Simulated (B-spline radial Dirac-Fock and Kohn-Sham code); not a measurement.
**Relativistic shifts of the levels of Bh⁷⁶⁺**

System: Bh⁷⁶⁺, configuration [Ar] 3d10 4s2 4p1 (predicted ground configuration).

Both columns are ΔSCF binding energies of the configuration average from a radial B-spline solver: non-relativistic Hartree-Fock with a point nucleus, and Dirac-Fock with a finite nucleus and the Coulomb interaction alone, averaged over the two j levels with weights 2j+1.

```csv
shell,Hartree-Fock (eV),Dirac-Fock (eV),shift (eV),shift (%)
1s,143515.0,175654.2,+32139.16,+22.39
2s,30102.4,39401.8,+9299.36,+30.89
2p,29409.1,32769.2,+3360.07,+11.43
3s,11544.3,14182.0,+2637.69,+22.85
3p,11211.7,12314.0,+1102.31,+9.83
3d,10623.4,10717.1,+93.73,+0.88
4s,5963.3,6960.8,+997.52,+16.73
4p,5828.6,6277.1,+448.48,+7.69
```

Relativity binds 1s, 2s, 2p, 3s, 3p, 3d, 4s, 4p more strongly, among those listed most of all 2s in relative terms.

Values without a named source are computed, but for edge energies of neutral atoms, which are taken from tables.
